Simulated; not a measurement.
## A barrier at the coupled-cluster level

Start structure (AlNH$_{6}$OF$_{2}$, singlet), relaxed at PBE0-D4/def2-TZVP:

```xyz
11
angstrom
Al -0.7870 0.6027 -1.0390
H 0.7549 0.8857 -1.3477
F -1.4613 -0.6573 -1.8951
F -1.7392 1.9510 -0.8273
H 0.1190 -0.5085 1.0401
N -0.8233 -0.1789 0.7983
H 1.8773 0.0098 -0.1767
O 1.9871 -0.4877 0.6489
H -1.4648 -0.9652 0.8289
H -1.1215 0.4997 1.4915
H 2.6588 -1.1512 0.4780
```

The step: AlHF₂ ([F][AlH][F]) + H₂O + NH₃ → AlNH₂F₂ ([NH2][Al]([F])[F]) + H₂O + H₂; bonds formed: H2–H7, H5–O8; dative contacts that become bonds: Al1–N6; bonds broken: Al1–H2, H5–N6, H7–O8. Program: an electronic-structure code. Basis: def2-TZVPP and def2-QZVPP. Cores are frozen in the correlated methods. Extrapolation: Hartree–Fock as exp(−7.88 √X), correlation as X^−2.97. Energies below are by CCSD(T) at an estimated basis limit (MP2 extrapolated from triple and quadruple zeta, plus CCSD(T) − MP2 in triple zeta).

Question: What are the electronic barrier and the energy of the step, from the start structure to the end structure? (To be estimated.)

Answer: By the calculation: Barrier 130.6 kJ/mol; step energy 81.7 kJ/mol (uphill); reverse barrier, their difference, 49.0 kJ/mol. Barrier and step energy count from the start structure, the reverse barrier from the end structure.

The saddle point: One imaginary mode of 815i cm⁻¹.
```json
{"pair": "Al1–N6", "start (Å)": "2.00", "saddle (Å)": "1.86", "end (Å)": "1.79"}
{"pair": "H2–H7", "start (Å)": "1.84", "saddle (Å)": "0.96", "end (Å)": "0.77"}
{"pair": "H5–O8", "start (Å)": "1.91", "saddle (Å)": "1.08", "end (Å)": "0.98"}
{"pair": "Al1–H2", "start (Å)": "1.60", "saddle (Å)": "1.75", "end (Å)": "2.02"}
{"pair": "H5–N6", "start (Å)": "1.03", "saddle (Å)": "1.49", "end (Å)": "1.96"}
{"pair": "H7–O8", "start (Å)": "0.97", "saddle (Å)": "1.30", "end (Å)": "2.04"}
```

Zero-point energy (harmonic, PBE0-D4): ZPE is 200.1 kJ/mol at the start and 186.1 kJ/mol at the saddle, so the barrier goes from 130.6 to 116.7 kJ/mol.

T1 diagnostic: at most 0.012.

The step is the kind of exchange with an N–H group that builds nitride films in atomic layer and chemical vapour deposition.

Labels in which every atom is bracketed show which atoms are joined, not bond orders.

For scale, one of the runs: CCSD(T)/def2-TZVPP, 250 basis functions, launched by `dft run in.yaml --threads 8 --pin off --events-out ev --progress --plain --max-ram 19148MiB`. Time: 35 s of wall clock on 8 CPU threads of an Intel Xeon 6975P-C; the host was shared. Peak host memory: 6.1 GiB.
